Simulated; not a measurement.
Reactions of `SB(Cl)Br`.

Isolated molecules relaxed with PBE0-D4/def2-TZVP; ΔE leaves out vibrations. CCSD(T)/CBS is the MP2 limit (def2-TZVPP, def2-QZVPP) plus CCSD(T) − MP2 in def2-TZVPP, frozen cores. def2 core potentials past Kr. For Br, Ga, Ge, In outer-core shells are correlated without core-valence functions, which leaves a few kJ/mol of doubt a bond. Scalar relativity is left out up to krypton. One conformer a species, not always the lowest.

```
                                                                                  reaction  HF/CBS(def2) (kJ/mol)  CCSD(T)/CBS(def2) (kJ/mol)
                     `SB(Cl)Br` + `[OH][Ga]([Cl])[Cl]` → `SB(Cl)Cl` + `[OH][Ga]([Cl])[Br]`                    -23                         -18
                                           `SB(Cl)Br` + `CCB(N)S` → `CCB(S)Cl` + `NB(S)Br`                    -17                         -11
                  `SB(Cl)Br` + `[CH3][In]([NH2])[OH]` → `OB(S)Cl` + `[CH3][In]([NH2])[Br]`                   -210                        -167
                                 `SB(Cl)Br` + `C[CH2][Ge][F]` → `CCB(S)Br` + `[F][Ge][Cl]`                    -94                         -83
                       `SB(Cl)Br` + `C[Si](O)(F)[SiH3]` → `CB(S)Br` + `O[Si](F)([SiH3])Cl`                    -52                         -42
                                               `SB(Cl)Br` + `CCCOC` → `COB(S)Br` + `CCCCl`                    -65                         -63
                                             `SB(Cl)Br` + `FC1C=C1` → `ClBBr` + `FC1C=C1S`                     90                          97
`SB(Cl)Br` + `[OH][Al]([O][SiH3])[O][SiH3]` → `[SiH3]OB(Cl)Br` + `[OH][Al]([SH])[O][SiH3]`                    -23                         -18
                                       `SB(Cl)Br` + `C[SiH2]BS` → `SB(S)Br` + `C[SiH2]BCl`                     12                          18
                                           `SB(Cl)Br` + `CC(F)Br` → `ClB(Br)Br` + `CC(F)S`                      2                           0
```

Largest T1 diagnostic: 0.015, for `[CH3][In]([NH2])[OH]`.

Wall-clock times of runs on species here (3 to 15 atoms): PBE0-D4/def2-TZVPP single point (31 runs), 1.3 to 7 s each on 2 to 8 threads; CCSD(T)/def2-QZVPP single point (2 runs), 22 to 29 s each on one NVIDIA H100 GPU, with 2 threads; PBE0-D4/def2-TZVP relaxation (31 runs), 9.5 s to 2 min each on 2 to 8 threads, plus one NVIDIA H100 GPU for one of the runs; PBE0-D4/def2-TZVP vibrational analysis (30 runs), 16 s to 4.3 min each on 2 to 8 threads, plus one NVIDIA H100 GPU for one of the runs. They ran on various AMD EPYC, Arm Neoverse and Intel Xeon processors (where recorded). Some hosts and some GPUs were shared with other jobs. The program was a development build.
